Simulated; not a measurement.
## What each rung costs, and what it gives

Saddle point of C3H11AlO, singlet (C₃H₉Al ([CH3][Al]([CH3])[CH3]) + H₂O → C₂H₇AlO ([CH3][Al]([CH3])[OH]) + CH₄; bonds formed: C2–H5; dative contacts that become bonds: Al1–O6; bonds broken: Al1–C2, H5–O6), PBE0-D4/def2-TZVP structure:

| atom | x (Å) | y (Å) | z (Å) |
| --- | --- | --- | --- |
| Al1 | -0.2073 | 0.1291 | -0.2048 |
| C2 | 1.5394 | -0.4401 | 0.8819 |
| C3 | -0.0674 | -0.4401 | -2.0655 |
| C4 | -1.8205 | -0.1083 | 0.8796 |
| H5 | 1.1653 | 0.9804 | 0.6055 |
| O6 | 0.5494 | 1.8410 | 0.0855 |
| H7 | 2.4873 | -0.5252 | 0.3457 |
| H8 | 1.0960 | -1.4488 | 0.8700 |
| H9 | 1.7473 | -0.2539 | 1.9395 |
| H10 | -0.1818 | -1.5241 | -2.1691 |
| H11 | -0.8482 | 0.0194 | -2.6808 |
| H12 | 0.8960 | -0.1692 | -2.5069 |
| H13 | -2.6626 | 0.4655 | 0.4768 |
| H14 | -1.6839 | 0.2030 | 1.9203 |
| H15 | -2.1409 | -1.1553 | 0.8992 |
| H16 | 0.1319 | 2.4265 | 0.7232 |

Barriers are electronic and count from the start structure reached by relaxing down the imaginary mode.

Basis: as named in each row; cores frozen in the correlated methods. B3LYP uses VWN-RPA correlation. Extrapolation: Hartree–Fock as exp(−7.88 √X), correlation as X^−2.97.

Times are rough, for one single point on 8 threads of a shared host (Arm Neoverse V1).

The estimate by CCSD(T) at an estimated basis limit (MP2 extrapolated from triple and quadruple zeta, plus CCSD(T) − MP2 in triple zeta) is 68.3 kJ/mol.

```json
{"method": "HF", "basis": "STO-3G", "time (s)": "under 1", "barrier (kJ/mol)": "188.0", "method less estimate": "119.7"}
{"method": "PBE-D4", "basis": "STO-3G", "time (s)": "under 1", "barrier (kJ/mol)": "61.9", "method less estimate": "-6.4"}
{"method": "SPW92", "basis": "def2-SVP", "time (s)": "under 1", "barrier (kJ/mol)": "22.1", "method less estimate": "-46.2"}
{"method": "B3LYP-D4", "basis": "6-31G", "time (s)": "under 1", "barrier (kJ/mol)": "74.3", "method less estimate": "6.0"}
{"method": "PBE-D4", "basis": "def2-SVP", "time (s)": "under 1", "barrier (kJ/mol)": "41.0", "method less estimate": "-27.2"}
{"method": "PBE0-D4", "basis": "def2-SVP", "time (s)": "under 1", "barrier (kJ/mol)": "56.2", "method less estimate": "-12.0"}
{"method": "SPW92", "basis": "def2-TZVPP", "time (s)": "1", "barrier (kJ/mol)": "24.8", "method less estimate": "-43.5"}
{"method": "PBE-D4", "basis": "def2-TZVPP", "time (s)": "2", "barrier (kJ/mol)": "42.6", "method less estimate": "-25.7"}
{"method": "BLYP-D4", "basis": "def2-TZVPP", "time (s)": "2", "barrier (kJ/mol)": "51.9", "method less estimate": "-16.3"}
{"method": "B3LYP-D4", "basis": "def2-TZVPP", "time (s)": "2", "barrier (kJ/mol)": "60.9", "method less estimate": "-7.4"}
{"method": "BHLYP-D4", "basis": "def2-TZVPP", "time (s)": "2", "barrier (kJ/mol)": "76.1", "method less estimate": "7.8"}
{"method": "PBE0-D4", "basis": "def2-TZVPP", "time (s)": "3", "barrier (kJ/mol)": "55.1", "method less estimate": "-13.2"}
{"method": "CAM-B3LYP-D4", "basis": "def2-TZVPP", "time (s)": "3", "barrier (kJ/mol)": "62.8", "method less estimate": "-5.5"}
{"method": "r2SCAN-D4", "basis": "def2-TZVPP", "time (s)": "3", "barrier (kJ/mol)": "48.7", "method less estimate": "-19.5"}
{"method": "wB97M-V", "basis": "def2-SVP", "time (s)": "4", "barrier (kJ/mol)": "65.2", "method less estimate": "-3.1"}
{"method": "r2SCAN0-D4", "basis": "def2-TZVPP", "time (s)": "4", "barrier (kJ/mol)": "58.5", "method less estimate": "-9.8"}
{"method": "B2PLYP", "basis": "def2-TZVPP", "time (s)": "5", "barrier (kJ/mol)": "64.0", "method less estimate": "-4.3"}
{"method": "PBE-QIDH", "basis": "def2-TZVPP", "time (s)": "5", "barrier (kJ/mol)": "63.3", "method less estimate": "-5.0"}
{"method": "RPA on PBE", "basis": "def2-TZVPP", "time (s)": "6", "barrier (kJ/mol)": "68.6", "method less estimate": "0.4"}
{"method": "wB97X-V", "basis": "def2-TZVPP", "time (s)": "6", "barrier (kJ/mol)": "65.1", "method less estimate": "-3.2"}
{"method": "CCSD(T)", "basis": "def2-SVP", "time (s)": "6", "barrier (kJ/mol)": "79.7", "method less estimate": "11.4"}
{"method": "B97M-V", "basis": "def2-TZVPP", "time (s)": "6", "barrier (kJ/mol)": "65.6", "method less estimate": "-2.6"}
{"method": "wB97M-V", "basis": "def2-TZVPP", "time (s)": "7", "barrier (kJ/mol)": "65.2", "method less estimate": "-3.1"}
{"method": "MP2", "basis": "def2-QZVPP", "time (s)": "24", "barrier (kJ/mol)": "61.6", "method less estimate": "-6.7"}
{"method": "CCSD(T)", "basis": "def2-TZVPP", "time (s)": "250", "barrier (kJ/mol)": "69.2", "method less estimate": "0.9"}
```

All methods are single points on the PBE0-D4 structures.

No T1 diagnostic of these runs exceeds 0.011.

The step is the kind of ligand exchange by which a precursor binds to a hydroxyl group, or is hydrolysed, in atomic layer deposition of oxides.

Labels in which every atom is bracketed show which atoms are joined, not bond orders.
